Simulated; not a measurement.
input.yaml

```yaml
crystal:
  periodic: [false, false, false]
  atoms:
    - { symbol: W, position_ang: [0.0, 0.0, 0.0] }
    - { symbol: F, position_ang: [0.0, 0.0, 2.2] }
    - { symbol: F, position_ang: [1.85, 0.0, 0.0] }
    - { symbol: Cl, position_ang: [0.0, 2.39, 0.0] }
    - { symbol: H, position_ang: [-1.72, 0.0, 0.0] }
    - { symbol: F, position_ang: [0.0, -1.85, 0.0] }
    - { symbol: Cl, position_ang: [0.0, 0.0, -2.39] }
    - { symbol: Br, position_ang: [1.8861, 1.9648, 0.905] }
    - { symbol: H, position_ang: [0.861, 0.8969, 2.1051] }
basis:
  gaussian: { orbitals: def2-SVP }
hamiltonian:
  xc: hf
relax:
  f_tol: 0.15
  max_steps: 25
  restrain:
    - { distance: [0, 7], at: 2.57, k: 30.0 }
    - { distance: [8, 1], at: 0.92, k: 30.0 }
    - { distance: [0, 1], at: 3.05, k: 30.0 }
    - { distance: [8, 7], at: 2.75, k: 30.0 }
```

Launched with:

```bash
$ dft run input.yaml --threads 4 --pin off --max-ram 5120MiB --backend cpu --events-out ev --progress --plain --runs-dir out
```

Hardware: 4 threads of Arm Neoverse V1, with other jobs on the host.

Q: Roughly how long does this run take, and how much memory?

A: 89 s, with a peak of 0.6 GiB, for 19 ionic steps.
